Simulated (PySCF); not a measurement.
Several compounds and their computed core spectra got separated.

Method: delta-SCF UKS SCAN, pcX-2 on the ionised atom, pcseg-1 elsewhere, spin-free X2C in PySCF. Geometries: PBE0-D3(BJ)/def2-SVP; isolated species, one conformer each.

Line lists (1s up to Mg, 2p3/2 beyond, nothing for As or Se; areas count atoms within a level, one atom standing for each set equivalent by bonding):
1. B 1s: 193.64 eV; C 1s: 291.27 (area 1), 291.39 (area 1), 293.38 (area 1) eV; F 1s: 692.70 eV
2. C 1s: 289.94 (area 1), 289.95 (area 2), 290.08 (area 2), 290.20 (area 1), 290.27 (area 1), 290.29 (area 1) eV
3. C 1s: 290.65 (area 2), 291.74 (area 2) eV; N 1s: 402.68 (area 1), 404.86 (area 1) eV; P 2p3/2: 137.76 eV
4. C 1s: 291.54 (area 1), 293.28 (area 1) eV; F 1s: 692.47 eV

Structures:
A. `FCC[SeH]`
B. `[BH3-][AsH2+][C@@H](C)CF`
C. `c1c(cccc1)C[AsH]C`
D. `CN(P1(C=C1)=N)C`

**Question.** Which list belongs to which compound?

**Answer.** 
- 1 = B: no other candidate has this set of levels. B 1s: 193.64 four-coordinate boron; C 1s: 291.27 methyl carbon, 291.39 sp3 CH carbon, 293.38 sp3 C–F carbon; F 1s: 692.70 alkyl fluorine.
- 2 = C: no other candidate has this set of levels. C 1s: 289.94 aromatic CH carbon, 289.95 aromatic CH carbon (×2), 290.08 aromatic CH carbon (×2), 290.20 methyl carbon, 290.27 substituted aromatic carbon, 290.29 benzylic-type carbon.
- 3 = D: no other candidate has this set of levels. C 1s: 290.65 alkene CH carbon (×2), 291.74 N-methyl carbon (×2); N 1s: 402.68 nitrogen bonded to P and H, 404.86 nitrogen bonded to 2 C and P; P 2p3/2: 137.76 phosphorus bonded to 2 C and 2 N.
- 4 = A: no other candidate has this set of levels. C 1s: 291.54 sp3 carbon bound to selenium, 293.28 sp3 C–F carbon; F 1s: 692.47 alkyl fluorine.

For 2p shells one spin-free hole was relaxed; a mean-field spin–orbit operator and the ground-state splitting of the three 2p orbitals were then diagonalised within the shell. The shell's mean is (2 × 2p3/2 + 2p1/2)/3, and the degeneracies 2j + 1 give areas of 2:1. 1 of these hole states is spin-contaminated (⟨S²⟩ 0.86, against 0.75; counted from 0.85) and less certain.

Run times: 4 timed runs behind this (inputs of 9 to 20 atoms) took 12 s to 3 min of wall time each, on one thread of AMD EPYC 7B13 or Arm Neoverse V2 (where recorded). Some hosts were shared with other jobs.
